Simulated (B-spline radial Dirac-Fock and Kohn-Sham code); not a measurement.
**Form factor and incoherent scattering function of Er⁺**

System: the Er⁺ ion, [Xe] 4f12 5d1 (not the ground configuration).

Model: Dirac-Fock densities. Program: a B-spline atomic structure program. f₀ is the Fourier transform of the spherical electron density, S the Waller-Hartree incoherent function, and s = sin θ/λ. The electron scattering factor follows from the Mott-Bethe formula f_e = 0.023934 Å⁻¹·(Z − f₀)/s².

| s (Å⁻¹) | f₀ | S | f_e (Å) |
| --- | --- | --- | --- |
| 0 | 67.000 | 0.000 | – |
| 0.05 | 66.135 | 1.050 | 17.858 |
| 0.1 | 63.870 | 3.388 | 9.884 |
| 0.15 | 60.788 | 6.070 | 7.672 |
| 0.2 | 57.312 | 8.740 | 6.395 |
| 0.25 | 53.735 | 11.257 | 5.463 |
| 0.3 | 50.261 | 13.601 | 4.717 |
| 0.35 | 47.008 | 15.787 | 4.101 |
| 0.4 | 44.020 | 17.817 | 3.587 |
| 0.45 | 41.296 | 19.688 | 3.156 |
| 0.5 | 38.810 | 21.410 | 2.794 |
| 0.6 | 34.435 | 24.495 | 2.231 |
| 0.7 | 30.700 | 27.248 | 1.822 |
| 0.8 | 27.504 | 29.767 | 1.514 |
| 0.9 | 24.801 | 32.095 | 1.276 |
| 1 | 22.553 | 34.259 | 1.088 |
| 1.1 | 20.713 | 36.287 | 0.935 |
| 1.2 | 19.216 | 38.191 | 0.811 |
| 1.4 | 16.978 | 41.623 | 0.623 |
| 1.6 | 15.330 | 44.518 | 0.492 |
| 1.8 | 13.931 | 46.895 | 0.399 |
| 2 | 12.620 | 48.843 | 0.331 |
| 2.5 | 9.624 | 52.483 | 0.224 |
| 3 | 7.374 | 55.111 | 0.161 |
| 3.5 | 5.982 | 57.140 | 0.121 |
| 4 | 5.173 | 58.750 | 0.094 |
| 5 | 4.213 | 61.111 | 0.061 |
| 6 | 3.410 | 62.701 | 0.043 |

f₀ starts at the number of electrons, 67, and has fallen to half at s ≈ 0.63 Å⁻¹. The sum of ⟨r²⟩ over the electrons is 48.91 bohr². For an ion f_e diverges as s goes to zero, because of the net charge.

Values without a named source are computed, but for edge energies of neutral atoms, which are taken from tables.
